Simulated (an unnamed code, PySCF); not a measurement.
C5H11Ga, singlet, at a GFN2-xTB geometry (such geometries of metal compounds can be far from the true shape), with bond 4-2 at 1.4 times its length. Base run: CASSCF(4,4)/STO-3G (PySCF).

Input for PySCF:
```python
from pyscf import gto, scf, mcscf
import numpy

mol = gto.M(
    atom='''
Ga   -0.18672489    0.13216695    0.41727811
C    -0.39150030    0.23213313    2.45524872
H    -0.97014819   -0.61247978    2.84061419
H    -1.11588869    1.51548436    2.87348720
H     0.58359979    0.23198911    2.95098184
C     1.41916717    0.96621679   -0.58029750
C     2.39444979   -0.11043194   -1.07691066
H     1.95057534    1.65357002    0.09143777
H     1.08311777    1.56577251   -1.43582887
H     1.88812064   -0.81523656   -1.73868380
H     2.80351864   -0.67591536   -0.23768573
H     3.22674100    0.33464263   -1.62496525
C    -1.59939606   -0.85483251   -0.66907053
C    -1.55537820   -0.86846107   -1.99696757
H    -2.41868327   -1.38067244   -0.17616007
H    -2.28823909   -1.37559536   -2.61416973
H    -0.76526457   -0.35980898   -2.53716688
''',
    basis='sto-3g',
    verbose=4,
)

mf = scf.RHF(mol)
mf.kernel()
mc = mcscf.CASSCF(mf, 4, 4)
mc.fix_spin_(ss=0.0)
mc.kernel()
occ = numpy.linalg.eigvalsh(mc.fcisolver.make_rdm1(mc.ci, mc.ncas, mc.nelecas))[::-1]
ss = mc.fcisolver.spin_square(mc.ci, mc.ncas, mc.nelecas)[0]
print('natural occupations', occ.round(4), ' <S^2>', round(ss, 4))
```

Programs used: unnamed code, PySCF; a row that names a program was run with it.

The base run was repeated with changes; each row names its change, and settings that it needs were set with it.

| change | ΔE vs base (mEh) | natural occupations | <S^2> of the state | outcome |
|---|---|---|---|---|
| base | 0.000 | 1.97 1.00 1.00 0.03 | 0.00 | converged |
| code = unnamed; correction = SC-NEVPT2, all electrons | -248.3 | - | - | converged |
| state_average = 2 states | 15.353 | - | - | converged |
| orbitals = fixed (CASCI); correction = SC-NEVPT2 | -226.9 | 2.00 2.00 0.00 0.00 | 0.00 | converged |
| conv_tol = 1e-5 | 0.005 | 1.97 1.00 1.00 0.03 | 0.00 | converged |
| active space = 10 electrons, 9 orbitals | - | - | - | not converged |
| active space = 8 electrons, 8 orbitals | - | - | - | not converged |
| start = MP2 natural orbitals | 37.893 | 1.92 1.88 0.12 0.09 | 0.00 | converged |
| code = unnamed | -27.271 | - | - | converged |
| solver = newton | -0.809 | 1.97 1.00 1.00 0.03 | 0.00 | converged |
| correction = SC-NEVPT2 | -322.1 | 1.97 1.00 1.00 0.03 | 0.00 | converged |

Active orbitals are taken around the Fermi level unless the row says otherwise; CASSCF can end in different local minima, and two programs can end on different orbitals. State-averaged rows give the lowest state.
